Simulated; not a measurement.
Values are calculated unless marked as measured or tabulated.
Excited configurations of Pu I: one electron is placed in a higher orbital outside [Rn] 5f6 7s1. The ground configuration is [Rn] 5f6 7s2. Code: a radial shooting solver on a logarithmic mesh with Libxc functionals. Model: Dirac Kohn-Sham, PBEsol, spin-unpolarised, spherical densities, finite nucleus; open shells fill j = l - 1/2 first; Fermi nuclear charge, rms radius 5.8948 fm. Excitation = E - E(ground); binding = E(ion) - E, where the ion is the core of charge +1; n* = 1/sqrt(2 binding) in atomic units, and the quantum defect is n - n*.

outer orbital,excitation (eV),binding (eV),n*,quantum defect,eigenvalue (eV),<r> (bohr)
6d3/2,2.344,3.986,1.848,4.152,-1.217,3.718
6f5/2,5.415,0.915,3.856,2.144,-0.424,17.09
7p1/2,2.567,3.762,1.902,5.098,-1.904,5.384
7d3/2,4.894,1.436,3.079,3.921,-0.710,11.94
7f5/2,5.693,0.636,4.624,2.376,-0.361,28.93

The Delta-SCF ionisation energy is 6.330 eV (NIST Atomic Spectra Database: 6.026 eV, measured). Self-interaction in the functional shifts the binding energies and quantum defects, so they are the method's values and not measured ones. Spin polarisation and multiplet splitting are left out, so open shells lie too high by an amount that depends on their filling.

Beside tabulated values, note that spin-unpolarised runs miss the spin-polarisation part of the exchange energy of open shells.

Timing: 7 timed runs behind this needed 0.16 to 0.22 s of wall time each (median 0.17 s), on one thread (processor not recorded).
